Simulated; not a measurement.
Values are calculated unless marked as measured or tabulated.
H, configuration 1s1.

Level of theory: Dirac Kohn-Sham, BP86, spin-unpolarised, spherical densities, finite nucleus; Gaussian nuclear charge, rms radius 0.8783 fm (a radial shooting solver on a logarithmic mesh with Libxc functionals).

Energy parts (hartree):
| part | energy |
|---|---|
| total | -0.46549 |
| kinetic | 0.44766 |
| electron-nucleus | -0.94526 |
| Hartree | 0.29042 |
| exchange-correlation | -0.25831 |

Orbitals (lengths in bohr, moments of r in powers of bohr; <r^-3> diverges for s and p1/2):
| orbital | occ. | eigenvalue (hartree) | <r^4> | <r^-3> |
|---|---|---|---|---|
| 1s1/2 | 1 | -0.24372 | 35.30 | - |

The highest occupied level is 1s1/2 at -6.632 eV. The electron density at the nucleus is 0.2946 e/bohr^3.

Time and hardware: the calculation behind this needed 0.02 s (wall time) on one thread (processor not recorded).
